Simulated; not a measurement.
Results of a calculation; reference values are marked as such.
Bk V, configuration [Rn] 5f7 (the NIST ground configuration). Code: a radial shooting solver on a logarithmic mesh with Libxc functionals. Model: scalar-relativistic Kohn-Sham, PBE, spin-polarised, spherical densities, finite nucleus; open shells are filled with parallel spins first (spin-orbit coupling, left out, can overturn this in heavy ions); Fermi nuclear charge, rms radius 5.82 fm (estimated from 0.836 A^(1/3) + 0.57 fm).

Unscreened Slater integrals over Kohn-Sham orbitals (eV). They are taken over the spin-up orbitals. Empty in this configuration: 6d.

| integral | value |
|---|---|
| F0(5f,5f) | 22.362 |
| F2(5f,5f) | 11.243 |
| F4(5f,5f) | 7.3787 |
| F6(5f,5f) | 5.4299 |
| F0(5f,6p) | 17.693 |
| F2(5f,6p) | 7.8587 |
| G2(5f,6p) | 4.9489 |
| G4(5f,6p) | 3.7201 |
| F0(5f,6s) | 20.186 |
| G3(5f,6s) | 6.2630 |
| F0(5f,5d) | 25.687 |
| F2(5f,5d) | 12.434 |
| F4(5f,5d) | 8.0831 |
| G1(5f,5d) | 14.933 |
| G3(5f,5d) | 9.2627 |
| G5(5f,5d) | 6.6246 |
| F0(5f,6d) | 13.802 |
| F2(5f,6d) | 4.7769 |
| F4(5f,6d) | 2.5726 |
| G1(5f,6d) | 2.4181 |
| G3(5f,6d) | 1.9470 |
| G5(5f,6d) | 1.5085 |
| F0(6p,6p) | 15.628 |
| F2(6p,6p) | 8.6003 |
| F0(6p,6s) | 16.970 |
| G1(6p,6s) | 10.577 |
| F0(6p,5d) | 18.973 |
| F2(6p,5d) | 6.4359 |
| G1(6p,5d) | 1.8544 |
| G3(6p,5d) | 1.7943 |
| F0(6p,6d) | 12.899 |
| F2(6p,6d) | 6.4206 |
| G1(6p,6d) | 7.1347 |
| G3(6p,6d) | 4.5278 |
| F0(6s,6s) | 18.940 |
| F0(6s,5d) | 22.223 |
| G2(6s,5d) | 3.8476 |
| F0(6s,6d) | 13.497 |
| G2(6s,6d) | 3.6292 |
| F0(5d,5d) | 31.087 |
| F2(5d,5d) | 16.474 |
| F4(5d,5d) | 11.247 |
| F0(5d,6d) | 14.386 |
| F2(5d,6d) | 3.4628 |
| F4(5d,6d) | 1.5252 |
| G0(5d,6d) | 0.62818 |
| G2(5d,6d) | 0.82363 |
| G4(5d,6d) | 0.71105 |
| F0(6d,6d) | 11.391 |
| F2(6d,6d) | 6.2021 |
| F4(6d,6d) | 4.2035 |

Derived for the open shells (J is the average intra-shell exchange parameter used in DFT+U). 5f: F4/F2 = 0.656, F6/F2 = 0.483, J = (286 F2 + 195 F4 + 250 F6)/6435 = 0.9343 eV.

The run behind this took 0.46 s (wall time) on one thread of Arm Neoverse N1. The host was shared, so the time is rough.
